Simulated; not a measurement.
Starting geometry of a relaxation: CH6Si2, multiplicity 1.

```xyz
9

Si     1.4469     0.3970     0.2306
C     -0.0661     0.8450    -0.7854
Si    -1.4432    -0.3197    -0.3354
H      1.8802    -0.9799    -0.0354
H      1.1444     0.5622     1.6490
H      2.5452     1.3523    -0.0816
H     -2.6437     0.0294    -1.1360
H     -1.7751    -0.1667     1.0919
H     -1.0886    -1.7197    -0.5977
```
Charge 0, spin multiplicity 1.

**Question.** Describe the outcome of relaxing it with PBE0/def2-TZVP, unrestricted.

**Answer.** After 13 energy evaluations the energy has fallen by 12.8 kcal/mol and the intended bonds are there. The end point (D3h): minimum.

Final geometry:
```xyz
9

Si     1.7289     0.4347     0.3393
C     -0.0034     0.0194    -0.0077
Si    -1.7293    -0.4320    -0.3403
H      2.6078    -0.7316     0.0454
H      1.8925     0.8072     1.7720
H      2.1619     1.5827    -0.5042
H     -2.3007     0.4563    -1.3897
H     -2.5459    -0.2942     0.8976
H     -1.8117    -1.8425    -0.8124
```

At this level the state lies 8.79 kcal/mol above the end found at multiplicity 3. With <S²> = 1.01, this M_S = 0 solution mixes singlet and triplet and is not a pure singlet. Bonds are judged by distance (1.2 times the sum of covalent radii, 1.32 for bridging hydrogen, 1.5 where pieces are held stiffly; atoms across a flat four-ring of two O, N, S or halogen bridges, and doubly bridged s-block atoms, are not joined).
